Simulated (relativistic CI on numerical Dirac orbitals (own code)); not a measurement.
# Electric-dipole transitions in Cf XXXI

Calculated at this level of theory: Dirac-Coulomb-Breit CI, KLI orbitals optimised for each configuration, QED by a radiative potential, unscaled Slater integrals (own radial code, finite nucleus).

CI space (outside the closed core [Kr] 4d10): 4f¹⁴5s²5p⁶, 4f¹⁴5s²5p⁵5d, 4f¹⁴5s5p⁶5d, 4f¹⁴5s²5p⁵5f, 4f¹⁴5s²5p⁵5g, 4f¹⁴5s5p⁶5f, 4f¹⁴5s²5p⁵6s, 4f¹⁴5s5p⁶5g, 4f¹⁴5s²5p⁵6p, 4f¹³5s²5p⁶5d, 4f¹⁴5s5p⁶6s, 4f¹⁴5s²5p⁵6d, 4f¹⁴5s5p⁶6p, 4f¹⁴5s²5p⁵6f, 4f¹⁴5s²5p⁵7s, 4f¹⁴5p⁶5d5f, 4f¹⁴5p⁶5d², 4f¹⁴5p⁵5d³, 4f¹⁴5p⁵5d²5f, 4f¹⁴5p⁵5d²5g, 4f¹⁴5p⁵5d²6s, 4f¹⁴5p⁶5f², 4f¹⁴5p⁵5d5f², 4f¹⁴5p⁵5f³, 4f¹⁴5p⁵5f²5g, 4f¹⁴5p⁵5f²6s, 4f¹⁴5p⁶5g², 4f¹⁴5p⁵5d5g², 4f¹⁴5p⁵5f5g², 4f¹⁴5p⁵5g³, 4f¹⁴5p⁵5g²6s. Double excitations out of closed p, d and f shells are left out; levels of such configurations are missing from the list, as are those of other unlisted configurations, and high levels can miss mixing partners. These lack a partner that the ground configuration has and come out too high: 4f¹⁴5s²5p⁵6p, 4f¹³5s²5p⁶5d, 4f¹⁴5s²5p⁵6d, 4f¹⁴5s²5p⁵6f, 4f¹⁴5s²5p⁵7s.

```csv
λ vac (Å),Lower,Upper,A (s⁻¹),E lower (eV),E upper (eV)
51.827,4f¹⁴5s²5p⁵5d ³F°3 [4],4f¹⁴5s²5p⁵6p ³D2 [29],8.90e+11,120.822,360.049
52.800,4f¹⁴5s²5p⁶ ¹S0 [1],4f¹⁴5s²5p⁵5d ¹P°1 [11],3.15e+12,0.000,234.817
63.299,4f¹⁴5s²5p⁵5d ¹D°2 [7],4f¹⁴5s5p⁶5d ¹D2 [27],7.55e+11,137.747,333.618
63.342,4f¹⁴5s²5p⁵5d ³P°1 [3],4f¹⁴5s5p⁶5d ³D1 [22],1.17e+12,118.963,314.701
63.773,4f¹⁴5s²5p⁵5d ³F°3 [4],4f¹⁴5s5p⁶5d ³D2 [23],1.04e+12,120.822,315.238
64.263,4f¹⁴5s²5p⁵5d ³F°4 [6],4f¹⁴5s5p⁶5d ³D3 [26],9.80e+11,135.911,328.842
64.450,4f¹⁴5s²5p⁵5f ³G5 [18],4f¹⁴5s5p⁶5f ³F°4 [64],9.08e+11,295.549,487.922
64.513,4f¹⁴5s²5p⁵5f ³G4 [16],4f¹⁴5s5p⁶5f ³F°3 [62],9.82e+11,293.098,485.283
66.177,4f¹⁴5s²5p⁵5d ³D°3 [8],4f¹⁴5s5p⁶5d ³D3 [26],5.58e+11,141.490,328.842
71.391,4f¹⁴5s²5p⁵5d ³F°2 [10],4f¹⁴5s²5p⁵5f ³G3 [30],9.40e+11,221.367,395.036
71.786,4f¹⁴5s²5p⁵5d ³D°2 [5],4f¹⁴5s²5p⁵5f ³F3 [17],6.18e+11,121.761,294.474
71.968,4f¹⁴5s²5p⁵5d ³F°3 [4],4f¹⁴5s²5p⁵5f ³G4 [16],9.22e+11,120.822,293.098
72.587,4f¹⁴5s5p⁶5d ³D1 [22],4f¹⁴5s5p⁶5f ³F°2 [63],1.29e+12,314.701,485.509
72.912,4f¹⁴5s5p⁶5d ³D2 [23],4f¹⁴5s5p⁶5f ³F°3 [62],1.01e+12,315.238,485.283
75.216,4f¹⁴5s²5p⁵5d ¹P°1 [11],4f¹⁴5s²5p⁵5f ³F2 [31],7.83e+11,234.817,399.655
77.170,4f¹⁴5s²5p⁵5d ³P°2 [12],4f¹⁴5s²5p⁵5f ³D3 [32],9.07e+11,239.756,400.421
77.666,4f¹⁴5s²5p⁵5d ³F°4 [6],4f¹⁴5s²5p⁵5f ³G5 [18],8.14e+11,135.911,295.549
77.913,4f¹⁴5s²5p⁵5d ³F°3 [13],4f¹⁴5s²5p⁵5f ³G4 [33],8.13e+11,241.299,400.432
77.938,4f¹⁴5s5p⁶5d ³D3 [26],4f¹⁴5s5p⁶5f ³F°4 [64],8.65e+11,328.842,487.922
77.995,4f¹⁴5s²5p⁵5d ¹D°2 [7],4f¹⁴5s²5p⁵5f ¹F3 [19],5.43e+11,137.747,296.711
78.132,4f¹⁴5s²5p⁵5d ³D°3 [8],4f¹⁴5s²5p⁵5f ³F4 [20],7.46e+11,141.490,300.175
78.647,4f¹⁴5s5p⁶5d ¹D2 [27],4f¹⁴5s5p⁶5f ¹F°3 [67],9.24e+11,333.618,491.264
80.454,4f¹⁴5s²5p⁶ ¹S0 [1],4f¹⁴5s²5p⁵5d ¹P°1 [9],1.08e+12,0.000,154.106
84.977,4f¹⁴5s²5p⁵5f ³G3 [30],4f¹⁴5s²5p⁵5g ³H°4 [86],6.53e+11,395.036,540.938
85.464,4f¹⁴5s²5p⁵5f ³G4 [16],4f¹⁴5s²5p⁵5g ³H°5 [43],6.44e+11,293.098,438.169
87.482,4f¹⁴5s²5p⁵5f ³D3 [32],4f¹⁴5s²5p⁵5g ³F°4 [88],7.12e+11,400.421,542.146
87.509,4f¹⁴5s²5p⁵5f ³G5 [18],4f¹⁴5s²5p⁵5g ³H°6 [42],6.27e+11,295.549,437.231
87.564,4f¹⁴5s²5p⁵5f ³G4 [33],4f¹⁴5s²5p⁵5g ³H°5 [87],6.29e+11,400.432,542.025
87.752,4f¹⁴5s²5p⁵5f ³F4 [20],4f¹⁴5s²5p⁵5g ³G°5 [46],6.01e+11,300.175,441.465
167.16,4f¹⁴5s²5p⁵6d ³F°4 [54],4f¹⁴5s²5p⁵6f ³G5 [94],2.34e+11,471.071,545.243
```

Terms are leading LS components. Brackets give the number of a level in order of energy, since labels repeat. The list gives strong lines, with weight on those to low levels, without lines whose two gauges differ by over a factor of 2.5, among the lowest 400 of 5926 levels, so that lines to higher ones, which can be the strongest, are missing. Levels whose partners in the same complex of configurations lie outside the list can be far off, and so can their lines. Rates are taken at the computed energies, electric ones in the length gauge.

At this charge energies of transitions that change n are usually good to better than 1 %, and those within a shell (Δn = 0) to a few per cent.

LS names give the leading component of a level, which can be under half, so a name can repeat, a term be missing and a line seem to break the LS rules.

Time and hardware: the calculation behind this needed 6.5 s on one thread of Arm Neoverse V2. The host was shared with other jobs.
